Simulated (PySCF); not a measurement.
Compound: Hg(CN)2, C₂HgN₂ (singlet state).
Structure used (PBE0-D3(BJ)/def2-SVP), in Å, numbered top down from 1:
```
atom  x, y, z in Å
Hg1    0.0029    0.0012    0.0000
C2     0.0035    0.0117    2.0157
N3    -0.0034    0.0174    3.1757
C4    -0.0003   -0.0106   -2.0157
N5    -0.0026   -0.0196   -3.1757
```

The closed-shell ground state was solved at several levels (PySCF, density fitting, gas phase). Atoms past krypton carry effective core potentials; spin–orbit coupling is left out. The dipole stays under 0.02 D at every level.

| level | basis functions | total energy (Eh) | HOMO (eV) | LUMO (eV) | gap (eV) |
| --- | --- | --- | --- | --- | --- |
| CAM-B3LYP/def2-SVPD | 115 | -338.8854 | -11.54 | -1.38 | 10.16 |
| PBE0/pcSseg-1 (def2-TZVP on Hg) | 111 | -338.9195 | -10.14 | -2.36 | 7.78 |

(1) What might KT2/pcSseg-1 (def2-TZVP on Hg) (111 basis functions) give for the same quantities?

(2) Over all these levels, which gives the widest orbital gap and which the narrowest?

Results:

(1) Total energy -343.1752 Eh, HOMO -8.80 eV, LUMO -3.18 eV, gap 5.62 eV.

(2) CAM-B3LYP/def2-SVPD (range-separated hybrid) has the widest, 10.16 eV, and KT2/pcSseg-1 (def2-TZVP on Hg) (GGA) the narrowest, 5.62 eV. Functional and basis both differ between the two, so the spread mixes both effects.

Wall-clock times with 5 atoms in the input: PBE0/pcSseg-1 Hg:def2-TZVP NMR shielding, 7.8 s; KT2/pcSseg-1 Hg:def2-TZVP NMR shielding, 11 s; TDDFT CAM-B3LYP/def2-SVPD, 49 s. They ran on one thread (processor not recorded). The times give a sense of scale, and aren't a controlled comparison.
